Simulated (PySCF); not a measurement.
Radial density of Db⁸³⁺ (dubnium, charge +83)

UHF, [Ar] 3d4, high-spin 5D determinant. All numbers are calculated (PySCF 2.14, the spin-free X2C one-electron Hamiltonian (Gaussian nucleus), in an even-tempered Gaussian basis (16 s from 32 bohr⁻², ratio 2.5; 13 p from 41 bohr⁻², ratio 2.5; 7 d from 41 bohr⁻², ratio 2.5; 4 f from 150 bohr⁻², ratio 2.7; 3 g from 220 bohr⁻², ratio 2.7)).

| r (bohr) | 4πr²ρ (e/bohr) | 4πr²(ρα − ρβ) |
| --- | --- | --- |
| 0.0150 | 134.5 | 0.1889 |
| 0.0253 | 185.0 | 1.7932 |
| 0.0426 | 178.7 | 11.0634 |
| 0.0716 | 107.3 | 33.7909 |
| 0.120 | 114.2 | 32.0102 |
| 0.202 | 16.02 | 4.2339 |
| 0.341 | 0.1140 | 0.0359 |

Densities and radii are taken from the X2C orbitals without a picture-change correction, which distorts them close to the nucleus.

Spin-orbit coupling is strong in this species (close to jj coupling), so the high-spin LS determinant is a model state, not a physical level.
